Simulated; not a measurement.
`F[Si]1(Cl)[O][AlH]1`. Total charge 0; spin multiplicity 1.

```
atom   x (Å)   y (Å)   z (Å)
  F1   1.633  -0.123   1.506
 Si2   0.521  -0.508   0.438
 Cl3   0.179  -2.497   0.750
  O4  -0.832   0.436   0.549
 Al5  -0.416   0.865  -1.096
  H6  -1.085   1.827  -2.147
```

(1) What are the harmonic wavenumbers in cm⁻¹ at PBE0-D4/def2-TZVP (finite differences of forces, unscaled)? (Best estimate.)

(2) Is this a minimum?

(3) Give the ideal-gas thermochemistry at 298.15 K and 1 bar (rigid rotor, harmonic oscillator; point group C1, symmetry number 1).

(4) And at 400, 500, 600, 800 and 1000 K?

(5) Rotational constants (cm⁻¹)?

Results:

(1) The program gave: 126, 214, 242, 268, 405, 416, 472, 628, 706, 853, 952, 1965.

(2) Yes, all 12 modes are real.

(3) Zero-point energy 43.3 kJ/mol; H(298) − E = 62.2 kJ/mol; entropy 335.5 J/(mol·K), of which translation 169.2, rotation 116.2, vibration 50.1; G(298) − E = -37.9 kJ/mol.

(4) 
| T (K) | H − E (kJ/mol) | S (J/mol/K) | G − E (kJ/mol) |
| --- | --- | --- | --- |
| 400 | 72.2 | 364.4 | -73.6 |
| 500 | 82.9 | 388.3 | -111.2 |
| 600 | 94.2 | 408.9 | -151.1 |
| 800 | 117.9 | 443.0 | -236.4 |
| 1000 | 142.6 | 470.4 | -327.9 |

(5) 0.1475, 0.05907, 0.04715.

Wall times of runs on this molecule (6 atoms): PBE0-D4/def2-TZVP relaxation, 29 s; PBE0-D4/def2-TZVP vibrational analysis, 84 s. They ran on 2 threads of Intel Xeon Platinum 8488C. The hosts were shared with other jobs. The program was a development build.
